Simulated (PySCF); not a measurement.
**Electron correlation in B⁺ (boron, charge +1)**

[He] 2p2, high-spin 3P determinant (an excited configuration). Computed with PySCF 2.14 in aug-cc-pCVTZ-DK (7s6p4d2f, 59 functions), with scalar relativity by spin-free X2C-1e. Frozen: 1s2; 2 electrons correlated.

With two correlated electrons CCSD is exact within the correlated space (frozen core and kept virtual orbitals).

```csv
level,correlation energy (mhartree)
CCSD,-9.08
```

Diagnostics: T1 = 0.0011, D1 = 0.0016, largest double amplitude 0.030.

Cost of the coupled-cluster step: about 1.2 core-seconds, for 2 correlated electrons.
